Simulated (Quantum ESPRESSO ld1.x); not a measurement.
Results of a calculation; reference values are marked as such.
The polonium ion Po4+, 80 electrons, occupied as [Hg].

Code: ld1.x of Quantum ESPRESSO 7.5. Model: Dirac Kohn-Sham, BLYP, spin-unpolarised, spherical densities, point nucleus.

Energy parts (hartree):
total: -22245.68
kinetic: 26150.11
electron-nucleus: -56392.05
Hartree: 8403.31
exchange-correlation: -407.05

Orbitals (lengths in bohr, moments of r in powers of bohr; <r^-3> diverges for s and p1/2):
orbital  occ.  eigenvalue (hartree)  <r^-3>       <r^4>      <r^2>  small-component weight
1s1/2       2            -3423.7214       -   3.130e-07  0.0003352                1.03e-01
2s1/2       2             -618.5708       -  0.00004440   0.005014                2.40e-02
2p1/2       2             -594.5680       -  0.00002604   0.003516                2.40e-02
2p3/2       4             -504.2477   25480  0.00004325   0.004694                2.10e-02
3s1/2       2             -151.2320       -    0.001597    0.03247                8.09e-03
3p1/2       2             -140.3935       -    0.001378    0.02944                8.04e-03
3p3/2       4             -120.1009    6077    0.001999    0.03573                7.15e-03
3d3/2       4             -102.4370    1070    0.001300    0.02715                7.04e-03
3d5/2       6              -98.1531   863.8    0.001452    0.02885                6.81e-03
4s1/2       2              -36.3098       -     0.03441     0.1546                2.82e-03
4p1/2       2              -31.5794       -     0.03604     0.1562                2.72e-03
4p3/2       4              -26.5434    1516     0.05126     0.1867                2.38e-03
4d3/2       4              -18.8745   244.1     0.05788     0.1921                2.17e-03
4d5/2       6              -17.9352   192.3     0.06416     0.2024                2.09e-03
4f5/2       6               -7.9600   43.54     0.08903     0.2161                1.73e-03
4f7/2       8               -7.7402   41.16     0.09406     0.2221                1.70e-03
5s1/2       2               -7.7885       -      0.7676     0.7333                7.92e-04
5p1/2       2               -6.1221       -       1.006     0.8292                7.04e-04
5p3/2       4               -5.1193   298.4       1.483      1.005                5.94e-04
5d3/2       4               -2.7661   34.47       3.496      1.481                4.10e-04
5d5/2       6               -2.6364   26.61       3.968      1.577                3.87e-04
6s1/2       2               -1.9789       -       22.58      3.982                1.64e-04

The highest occupied level is 6s1/2 at -53.849 eV. Summed over all electrons, <r^2> = 37.51 bohr^2, which gives a Langevin (diamagnetic) susceptibility term of -29.7 x 10^-6 cm^3/mol. For comparison, the ionisation energy in NIST's Atomic Spectra Database is 57 eV (theoretical). In exact Kohn-Sham theory the highest level is minus the ionisation energy, but local and semilocal functionals leave it too shallow, through self-interaction and a potential that decays too fast; potentials with the right tail come closer. The density falls to 0.001 e/bohr^3 at r = 3.29 bohr.

Cost: the calculation behind this took 1.8 s of wall time on one thread (processor not recorded).
